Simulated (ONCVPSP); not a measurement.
# Building the ONCV potential for barium (PW91, scalar-relativistic).

barium, optimised norm-conserving Vanderbilt (ONCV), made with ONCVPSP 4.0.1 (PW91, scalar-relativistic). Core [Xe], reference 6s1.5 (charge +0.5). Waves: 6s: rc 3.20 bohr, ncon 4, nbas 7, qcut 1.7 1/bohr, 1 projector; p scattering state at 0.35 Ha: rc 2.60 bohr, ncon 3, nbas 7, qcut 2.8 1/bohr, 2 projectors, debl 3.7 Ha; d scattering state at 0.29 Ha: rc 2.40 bohr, ncon 4, nbas 8, qcut 4.6 1/bohr, 2 projectors, debl 1.3 Ha. Local part: polynomial inside 1.95 bohr (lpopt 5, dvloc0 6 Ha). Core correction: none.

(1) Does the generator finish with these settings?

## Answers

(1) No. ONCVPSP 4.0.1 stopped with "optimize: ERROR ps0norm > uunorm, code will stop": the continuity conditions at rc already need more norm inside rc than the all-electron wave has, so norm conservation cannot be met. It happened in the s channel.

The ONCVPSP run behind this lasted 0.54 s of wall time on one thread (processor not recorded).
